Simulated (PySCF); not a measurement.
PySCF was given this input:
```python
from pyscf import gto, scf, mcscf, mrpt
import numpy

mol = gto.M(
    atom='''
O    -0.069457    1.073263   -0.188815
O     0.003625   -0.005920    0.409754
O     0.065833   -1.067343   -0.220940
''',
    basis='cc-pvdz',
    charge=0,
    spin=0,
    verbose=4,
)

mf = scf.RHF(mol)
mf.kernel()
mc = mcscf.CASCI(mf, 2, 2)
mc.fix_spin_(ss=0.0)
mc.kernel()
occ = numpy.linalg.eigvalsh(mc.fcisolver.make_rdm1(mc.ci, mc.ncas, mc.nelecas))[::-1]
ss = mc.fcisolver.spin_square(mc.ci, mc.ncas, mc.nelecas)[0]
print('natural occupations', occ.round(4), ' <S^2>', round(ss, 4))
e2 = mrpt.NEVPT(mc).kernel()
print('E(NEVPT2) = %.10f' % (mc.e_tot + e2))
```

**Question.** What does this run give for the number of basis functions, SCF-reference Mulliken (on the basis functions themselves) charges in atom order, SCF-reference dipole moment, nuclear repulsion energy, NEVPT2 correction, natural occupations of the active orbitals?

**Answer.** 
The number of basis functions is 42. The SCF-reference Mulliken (on the basis functions themselves) charges in atom order comes out as O1 -0.14, O2 0.27, O3 -0.14 and the SCF-reference dipole moment is 0.76 D. The nuclear repulsion energy is 70.5795 Eh and the NEVPT2 correction comes out as -0.5614 Eh. The natural occupations of the active orbitals is 1.80, 0.20.
